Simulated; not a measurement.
The mean radii <r> (bohr) of the occupied orbitals of an atom or ion are listed with their occupations. Method: scalar-relativistic Kohn-Sham, BLYP, spin-polarised, spherical densities, point nucleus; computed with a radial shooting solver on a logarithmic mesh with Libxc functionals.

orbital  occ.      <r>
1s down     1  0.01138
1s up       1  0.01138
2s up       1  0.04776
2s down     1  0.04776
2p up       3  0.04634
2p down     3  0.04634
3s up       1   0.1238
3s down     1   0.1238
3p up       3   0.1312
3p down     3   0.1312
3d up       5   0.1202
3d down     5   0.1201
4s up       1   0.2651
4s down     1   0.2652
4p up       3   0.2915
4p down     3   0.2915
4d up       5   0.3009
4d down     5   0.3008
4f up       7   0.2890
4f down     7   0.2889
5s up       1   0.5305
5s down     1   0.5295
5p up       3   0.6010
5p down     3   0.6001
5d up       5   0.6759
5d down     5   0.6756
6s up       1    1.038
6s down     1    1.043
5f up       5   0.8016
6p up       3    1.203
6p down     3    1.211

Name the element and its charge. Open shells, if any, are filled with parallel spins first.

Answer. Z = 103, lawrencium, charge +12: Lr12+ in [Rn] 5f5. The 1s radius gives Z: for a bare nucleus <r> = (2 gamma + 1)/(2Z) with gamma = sqrt(1 - (Z/c)^2), 0.01126 bohr for Z = 103, and screening makes it slightly larger (0.01138 here). The occupations add up to 91, and the charge is Z minus that.

Time and hardware: the run behind this took 0.59 s of wall time on one thread (processor not recorded).
